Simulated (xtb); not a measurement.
The aim was a calculation of AlN (SMILES [N]=[Al]), triplet, at a GFN2-xTB geometry (such geometries of metal compounds can be far from the true shape) with GFN2-xTB run with xtb.

xtb was given this input:
```
$ xtb mol.xyz --gfn 2 --chrg 0 --uhf 2 --json

# file mol.xyz
2
Al   -0.00000000   -0.00000000   -0.59733836
N     0.00000000    0.00000000    1.10934267
```

Output, abridged:

```
########################################################################
[ERROR] Program stopped due to fatal error
-2- reading geometry input 'mol.xyz' failed
-1- Error: Atom number missmatch in xyz file
 --> mol.xyz:1:1
  |
1 | 2
  | ^ found 1 atoms in input
  |
########################################################################
```

Why isn't this the intended calculation, and what should change?

The XYZ file lacks its comment line. The program stops before any SCF cycle: `-1- Error: Atom number missmatch in xyz file`. Mend: add the second line.
```diff
 2
+
```
The mended run converges to -3.80230 Eh.
